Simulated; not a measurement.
Born–Oppenheimer molecular dynamics of FGeH₄ (6 atoms, charge 0, multiplicity 2). It starts at the highest image of a converged band, a first-order saddle point between two minima.

Computed with an electronic-structure code, UKS PBE0/def2-TZVP.

```yaml
ensemble: NVE (velocity Verlet)
time_step: 0.5 fs
steps_asked: 200
starting_velocities_drawn_for: 300 K
seed: 6394
```

Frames 1 fs apart, positions in Å, forces in eV/Å.

Velocities at 75 fs (Å/ps):

```
Ge -0.30 0.71 -8.55
F -0.67 -1.20 31.43
H 0.39 2.76 7.32
H 4.92 -22.57 -14.70
H -0.30 23.15 14.18
H 29.43 -31.93 16.85
```

```xyz
6
Properties=species:S:1:pos:R:3:forces:R:3 time_fs=75 energy_less_start_eV=-1.292 T=2797
Ge -0.013 0.063 -0.526 0.22 -0.71 0.30
F 0.074 -0.198 3.711 -1.37 1.49 -0.93
H 1.517 -0.338 -0.510 -0.61 0.22 -0.06
H -0.626 -0.033 -1.947 0.11 0.05 0.14
H -0.798 -0.905 0.453 0.28 0.44 -0.36
H -0.522 0.446 3.314 1.37 -1.49 0.90
6
Properties=species:S:1:pos:R:3:forces:R:3 time_fs=76 energy_less_start_eV=-1.343 T=2894
Ge -0.013 0.064 -0.534 0.19 -0.66 0.24
F 0.073 -0.198 3.742 -0.04 0.06 -0.05
H 1.515 -0.334 -0.503 -0.57 0.21 -0.08
H -0.620 -0.055 -1.961 0.13 0.05 0.22
H -0.797 -0.880 0.466 0.25 0.41 -0.36
H -0.488 0.408 3.334 0.04 -0.06 0.02
6
Properties=species:S:1:pos:R:3:forces:R:3 time_fs=77 energy_less_start_eV=-1.300 T=2812
Ge -0.013 0.064 -0.543 0.13 -0.55 0.16
F 0.072 -0.199 3.773 1.64 -1.77 1.29
H 1.507 -0.328 -0.497 -0.46 0.17 -0.08
H -0.614 -0.077 -1.973 0.14 0.04 0.26
H -0.793 -0.851 0.475 0.19 0.33 -0.32
H -0.453 0.370 3.354 -1.65 1.77 -1.32
6
Properties=species:S:1:pos:R:3:forces:R:3 time_fs=78 energy_less_start_eV=-1.267 T=2754
Ge -0.013 0.065 -0.551 0.05 -0.39 0.06
F 0.072 -0.201 3.805 2.22 -2.41 1.93
H 1.495 -0.321 -0.492 -0.27 0.13 -0.08
H -0.606 -0.099 -1.982 0.13 0.04 0.28
H -0.788 -0.818 0.481 0.10 0.23 -0.23
H -0.433 0.348 3.362 -2.23 2.41 -1.95
6
Properties=species:S:1:pos:R:3:forces:R:3 time_fs=79 energy_less_start_eV=-1.343 T=2894
Ge -0.014 0.065 -0.559 -0.04 -0.21 -0.05
F 0.073 -0.204 3.838 1.02 -1.11 0.96
H 1.480 -0.312 -0.487 -0.03 0.07 -0.08
H -0.596 -0.120 -1.989 0.10 0.03 0.26
H -0.782 -0.784 0.484 -0.02 0.11 -0.11
H -0.434 0.349 3.353 -1.03 1.11 -0.99
6
Properties=species:S:1:pos:R:3:forces:R:3 time_fs=80 energy_less_start_eV=-1.357 T=2921
Ge -0.014 0.066 -0.568 -0.13 -0.01 -0.15
F 0.075 -0.207 3.871 -0.54 0.59 -0.58
H 1.465 -0.303 -0.483 0.23 0.01 -0.07
H -0.586 -0.141 -1.994 0.06 0.02 0.20
H -0.776 -0.748 0.487 -0.15 -0.02 0.04
H -0.444 0.359 3.334 0.53 -0.59 0.55
6
Properties=species:S:1:pos:R:3:forces:R:3 time_fs=81 energy_less_start_eV=-1.283 T=2782
Ge -0.014 0.066 -0.577 -0.20 0.18 -0.22
F 0.076 -0.210 3.904 -1.44 1.58 -1.62
H 1.452 -0.294 -0.480 0.47 -0.04 -0.05
H -0.576 -0.161 -1.996 0.01 0.00 0.12
H -0.771 -0.713 0.490 -0.27 -0.13 0.18
H -0.450 0.364 3.320 1.43 -1.58 1.59
6
Properties=species:S:1:pos:R:3:forces:R:3 time_fs=82 energy_less_start_eV=-1.242 T=2704
Ge -0.014 0.067 -0.585 -0.23 0.32 -0.25
F 0.076 -0.213 3.937 -1.63 1.79 -1.96
H 1.443 -0.285 -0.477 0.63 -0.08 -0.03
H -0.565 -0.182 -1.997 -0.05 -0.02 0.02
H -0.769 -0.679 0.495 -0.35 -0.21 0.28
H -0.442 0.355 3.321 1.63 -1.79 1.93
6
Properties=species:S:1:pos:R:3:forces:R:3 time_fs=83 energy_less_start_eV=-1.287 T=2789
Ge -0.015 0.067 -0.594 -0.20 0.39 -0.20
F 0.076 -0.214 3.968 -1.21 1.33 -1.55
H 1.441 -0.277 -0.474 0.69 -0.10 -0.02
H -0.554 -0.203 -1.998 -0.10 -0.06 -0.07
H -0.771 -0.647 0.503 -0.38 -0.24 0.31
H -0.418 0.329 3.340 1.20 -1.33 1.53
6
Properties=species:S:1:pos:R:3:forces:R:3 time_fs=84 energy_less_start_eV=-1.344 T=2896
Ge -0.015 0.068 -0.602 -0.11 0.40 -0.08
F 0.075 -0.215 3.998 -0.16 0.18 -0.24
H 1.445 -0.269 -0.472 0.61 -0.09 -0.01
H -0.545 -0.224 -2.000 -0.14 -0.09 -0.15
H -0.775 -0.617 0.513 -0.35 -0.22 0.27
H -0.384 0.291 3.373 0.16 -0.18 0.22
6
Properties=species:S:1:pos:R:3:forces:R:3 time_fs=85 energy_less_start_eV=-1.307 T=2827
Ge -0.015 0.068 -0.611 0.02 0.35 0.08
F 0.074 -0.216 4.029 1.20 -1.32 1.75
H 1.455 -0.263 -0.469 0.43 -0.07 -0.02
H -0.537 -0.246 -2.003 -0.17 -0.12 -0.20
H -0.784 -0.589 0.526 -0.27 -0.16 0.15
H -0.349 0.251 3.408 -1.21 1.32 -1.77
6
Properties=species:S:1:pos:R:3:forces:R:3 time_fs=86 energy_less_start_eV=-1.261 T=2742
Ge -0.016 0.069 -0.619 0.16 0.26 0.25
F 0.073 -0.217 4.060 1.77 -1.95 2.80
H 1.468 -0.257 -0.467 0.18 -0.03 -0.03
H -0.530 -0.270 -2.008 -0.18 -0.14 -0.20
H -0.795 -0.562 0.540 -0.16 -0.09 -0.01
H -0.324 0.223 3.427 -1.77 1.95 -2.82
```

Of the whole run (100 fs, mean temperature of the second half 2818 K): The conserved energy stayed within 0.45 meV per atom of its start (net change -0.34 meV per atom), so the integration is sound. The kinetic energy rose, since the run started high on the potential surface and went downhill. It ends in pieces (FH + GeH3), so much of that is their flight and rotation, not heat. A run of 0.1 ps of so small a system gives no equilibrium averages.

Time of the run: 2.9 min on 4 threads of Arm Neoverse V2, on a shared host, peak memory 0.21 GiB.
